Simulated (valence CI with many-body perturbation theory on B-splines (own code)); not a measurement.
# Missing levels of Ds V

Computed by configuration interaction combined with many-body perturbation theory (CI+MBPT): six valence electrons over a frozen Dirac-Fock core [Rn] 5f14, a basis of 7 s, 7 p, 8 d, 6 f, 4 g, 1 h functions for each j, with the one-electron correlation potential Σ1, the two-electron term Σ2, the three-electron term Σ3, Breit, model QED; selected CI, second order for the rest, scaled by the run's own slope (own B-spline code, finite nucleus).

No measured levels were compared; by estimate terms of the open shell hold to 2 to 4 % of their energy, and close levels can change places; different configurations can be misplaced against each other by 1,000 to 8,000 cm⁻¹. Among the levels kept, up to 1700 cm⁻¹ of a level comes from second order outside the variational space, and about a tenth of that is noise between levels of different J, which matters for small intervals. Only levels of the ground parity were solved; by the run's estimate the other parity begins above the list, which can be wrong where configurations are misplaced. The start configuration was taken from a lighter ion of the sequence.

| Level | E (cm⁻¹) |
| --- | --- |
| (6d3/2^4 6d5/2^2) J=4 | 0.0 |
| (6d3/2^4 6d5/2^2) J=2 | ? |
| (6d3/2^4 6d5/2 7s) J=3 | 5560 |
| (6d3/2^4 6d5/2^2) J=0 | 9542 |
| (6d3/2^3 6d5/2^3) J=3 [a] | 16125 |
| (6d3/2^3 6d5/2^3) J=1 [a] | ? |
| (6d3/2^3 6d5/2^3) J=4 [a] | 19841 |
| (6d3/2^4 6d5/2 7s) J=2 | 20864 |
| (6d3/2^3 6d5/2^3) J=3 [b] | 23355 |
| (6d3/2^3 6d5/2^3) J=5 | ? |
| (6d3/2^3 6d5/2^3) J=2 [a] | ? |
| (6d3/2^3 6d5/2^3) J=6 | 29166 |
| (6d3/2^3 6d5/2^3) J=3 [c] | 31530 |
| (6d3/2^3 6d5/2^3) J=1 [b] | 32159 |
| (6d3/2^3 6d5/2^3) J=2 [b] | 32452 |
| (6d3/2^3 6d5/2^3) J=0 | 34741 |
| (6d3/2^3 6d5/2^2 7s) J=4 [a] | 35129 |
| (6d3/2^3 6d5/2^2 7s) J=3 [a] | 35706 |
| (6d3/2^3 6d5/2^2 7s) J=2 | ? |
| (6d3/2^2 6d5/2^4) J=0 | ? |

Levels are named by their leading jj configuration (3d3/2^4 stands for four electrons in 3d with j = 3/2), which in mixed levels can hold well under half, so a name can repeat and another be missing. Letters in brackets count levels of one name in rising energy.

Task: The levels stand in rising order. What does the calculation give for the missing energies?

Result: (6d3/2^4 6d5/2^2) J=2 3511; (6d3/2^3 6d5/2^3) J=1 [a] 16980; (6d3/2^3 6d5/2^3) J=5 26589; (6d3/2^3 6d5/2^3) J=2 [a] 28325; (6d3/2^3 6d5/2^2 7s) J=2 36309; (6d3/2^2 6d5/2^4) J=0 37130.

The run behind this needed 45 min of wall time on one thread of Intel Xeon at 2.3 GHz. The host was shared with other jobs.
